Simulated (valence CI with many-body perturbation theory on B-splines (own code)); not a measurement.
## E1 line list for Og¹¹²⁺

Level of theory: relativistic CI+MBPT: four valence electrons over a frozen Dirac-Fock core [He], a basis of 11 s, 11 p, 9 d, 7 f, 5 g, 2 h, 1 i functions for each j, with the one-electron correlation potential Σ1 (screened to all orders), the two-electron term Σ2, the three-electron term Σ3, Breit, model QED; selected single and double excitations, second order for the rest (own B-spline code, finite nucleus).

No measured spectrum was set against this ion. As an estimate, large intervals hold to a few tenths of a per cent, small ones and those within an open d or f shell to about a per cent. Among the levels kept, up to 300 cm⁻¹ of a level comes from second order outside the variational space, and about a tenth of that is noise between levels of different J, which matters for small intervals. The start configuration was taken from a lighter ion of the sequence.

Lines 51 to 100 of 236 in falling wavelength, among levels below 49538 eV, chosen from the strongest by gf and those to the six lowest levels. Wavelengths and rates use the calculated energies. Electric multipoles are in the length gauge, E1 and E2 with the static RPA response of the core. Weak lines are less certain than strong ones. Lines between different terms over intervals too small for the method are left out, as are lines whose strength nearly cancels. The highest levels of a list are the least certain.

Levels are named by their leading jj configuration (3d3/2^4 stands for four electrons in 3d with j = 3/2), which in mixed levels can hold well under half, so a name can repeat and another be missing. Letters in brackets count levels of one name in rising energy.

```
λ vac (nm)                       Upper                       Lower   A (s⁻¹)  S (a.u.)
     2.744      (2s 2p1/2^2 3p1/2) J=0      (2s^2 2p1/2 3p1/2) J=1  4.48e+10  4.57e-04
     2.659       (2p1/2^2 2p3/2^2) J=2  (2s 2p1/2 2p3/2^2) J=1 [b]  1.27e+10  5.90e-04
     2.645       (2p1/2^2 2p3/2^2) J=2  (2s 2p1/2 2p3/2^2) J=1 [a]  2.26e+09  1.03e-04
     2.616       (2p1/2^2 2p3/2^2) J=2  (2s 2p1/2 2p3/2^2) J=2 [b]  1.71e+10  7.55e-04
     2.513  (2s 2p1/2 2p3/2^2) J=2 [b]          (2s^2 2p3/2^2) J=2  1.11e+10  4.34e-04
     2.494         (2p1/2 2p3/2^3) J=1            (2s 2p3/2^3) J=2  2.92e+10  6.72e-04
     2.487  (2s 2p1/2 2p3/2^2) J=1 [a]          (2s^2 2p3/2^2) J=2  2.52e+09  5.74e-05
     2.476  (2s 2p1/2 2p3/2^2) J=1 [b]          (2s^2 2p3/2^2) J=2  1.46e+10  3.28e-04
     2.472         (2p1/2 2p3/2^3) J=2            (2s 2p3/2^3) J=2  1.85e+10  6.88e-04
     2.372         (2s 2p1/2^2 3s) J=0         (2s^2 2p1/2 3s) J=1  5.84e+09  3.84e-05
     2.067       (2p1/2^2 2p3/2^2) J=0  (2s 2p1/2 2p3/2^2) J=1 [b]  2.46e+10  1.07e-04
     2.059       (2p1/2^2 2p3/2^2) J=0  (2s 2p1/2 2p3/2^2) J=1 [a]  1.35e+11  5.81e-04
     2.021      (2s 2p1/2^2 2p3/2) J=1      (2s^2 2p1/2 2p3/2) J=2  5.47e+10  6.68e-04
     2.005      (2s 2p1/2^2 2p3/2) J=1      (2s^2 2p1/2 2p3/2) J=1  1.12e+10  1.33e-04
     1.794       (2p1/2^2 2p3/2^2) J=2      (2s 2p1/2 2p3/2^2) J=3  1.12e+11  1.60e-03
     1.727       (2p1/2^2 2p3/2^2) J=2  (2s 2p1/2 2p3/2^2) J=2 [a]  3.11e+10  3.95e-04
     1.295      (2s 2p1/2^2 3d5/2) J=3      (2s 2p1/2^2 3p3/2) J=2  2.69e+12  2.02e-02
     1.289      (2s 2p1/2^2 3d5/2) J=2      (2s 2p1/2^2 3p3/2) J=1  2.50e+12  1.32e-02
     1.280      (2s^2 2p1/2 3d5/2) J=2      (2s^2 2p1/2 3p3/2) J=1  2.57e+12  1.33e-02
     1.274      (2s^2 2p1/2 3d5/2) J=3      (2s^2 2p1/2 3p3/2) J=2  2.85e+12  2.03e-02
     1.273      (2s^2 2p1/2 3d5/2) J=2      (2s^2 2p1/2 3p3/2) J=2  3.01e+11  1.53e-03
     1.262      (2s 2p1/2^2 3d5/2) J=2      (2s 2p1/2^2 3p3/2) J=2  2.96e+11  1.47e-03
    0.9888      (2s 2p1/2^2 3d5/2) J=2      (2s^2 2p1/2 3d3/2) J=1  2.97e+10  7.10e-05
    0.3014      (2s^2 2p1/2 3p3/2) J=1      (2s 2p1/2^2 3p1/2) J=0  8.95e+11  3.63e-05
    0.3007      (2s^2 2p1/2 3p3/2) J=2      (2s 2p1/2^2 3p1/2) J=1  3.66e+11  2.46e-05
    0.3004      (2s^2 2p1/2 3p3/2) J=1      (2s 2p1/2^2 3p1/2) J=1  1.84e+11  7.39e-06
    0.2898      (2s^2 2p1/2 3d3/2) J=1         (2s 2p1/2^2 3s) J=0  1.11e+13  3.99e-04
    0.2823      (2s^2 2p1/2 3d3/2) J=1         (2s 2p1/2^2 3s) J=1  1.10e+12  3.67e-05
    0.2722      (2s^2 2p1/2 3d3/2) J=1      (2s^2 2p1/2 3p1/2) J=0  1.27e+14  3.78e-03
    0.2713      (2s 2p1/2^2 3p3/2) J=1         (2s 2p1/2^2 3s) J=0  1.73e+14  5.11e-03
    0.2673      (2s 2p1/2^2 3d3/2) J=1      (2s 2p1/2^2 3p1/2) J=0  1.48e+14  4.18e-03
    0.2666      (2s 2p1/2^2 3d3/2) J=2      (2s 2p1/2^2 3p1/2) J=1  2.22e+14  1.04e-02
    0.2664      (2s 2p1/2^2 3d3/2) J=1      (2s 2p1/2^2 3p1/2) J=1  7.54e+13  2.11e-03
    0.2660      (2s^2 2p1/2 3p3/2) J=2         (2s^2 2p1/2 3s) J=1  2.98e+14  1.38e-02
    0.2659      (2s 2p1/2^2 3p3/2) J=2         (2s 2p1/2^2 3s) J=1  2.99e+14  1.39e-02
    0.2657      (2s^2 2p1/2 3p3/2) J=1         (2s^2 2p1/2 3s) J=1  1.01e+14  2.80e-03
    0.2657      (2s^2 2p1/2 3p3/2) J=1         (2s^2 2p1/2 3s) J=0  2.00e+14  5.54e-03
    0.2651      (2s^2 2p1/2 3d3/2) J=2      (2s^2 2p1/2 3p1/2) J=1  2.25e+14  1.04e-02
    0.2647      (2s 2p1/2^2 3p3/2) J=1         (2s 2p1/2^2 3s) J=1  1.01e+14  2.78e-03
    0.2638      (2s^2 2p1/2 3d3/2) J=1      (2s^2 2p1/2 3p1/2) J=1  7.70e+13  2.09e-03
    0.2558      (2s 2p1/2^2 3p3/2) J=1      (2s^2 2p1/2 3p1/2) J=0  1.98e+13  4.90e-04
    0.2494      (2s 2p1/2^2 3p3/2) J=2      (2s^2 2p1/2 3p1/2) J=1  1.45e+11  5.54e-06
    0.2484      (2s 2p1/2^2 3p3/2) J=1      (2s^2 2p1/2 3p1/2) J=1  1.22e+12  2.77e-05
    0.2389      (2s 2p1/2^2 3d3/2) J=2         (2s^2 2p1/2 3s) J=1  5.31e+11  1.79e-05
    0.2388      (2s 2p1/2^2 3d3/2) J=1         (2s^2 2p1/2 3s) J=0  9.20e+11  1.86e-05
    0.2372      (2s^2 2p1/2 3d5/2) J=2         (2s 2p1/2^2 3s) J=1  1.53e+11  5.03e-06
    0.2318         (2s^2 2p1/2 3s) J=1          (2s^2 2p3/2^2) J=2  6.62e+08  1.22e-08
    0.2106      (2s 2p1/2^2 3p1/2) J=1          (2s^2 2p3/2^2) J=2  1.46e+08  2.02e-09
    0.1816      (2s^2 2p1/2 4p1/2) J=1      (2s 2p1/2^2 3p3/2) J=1  5.17e+11  4.58e-06
    0.1805      (2s^2 2p1/2 4p1/2) J=0      (2s 2p1/2^2 3p3/2) J=1  7.29e+12  2.12e-05
```

Cost: the run behind this needed 2.8 min on one thread of Arm Neoverse V1. The host was shared, so the time is rough.
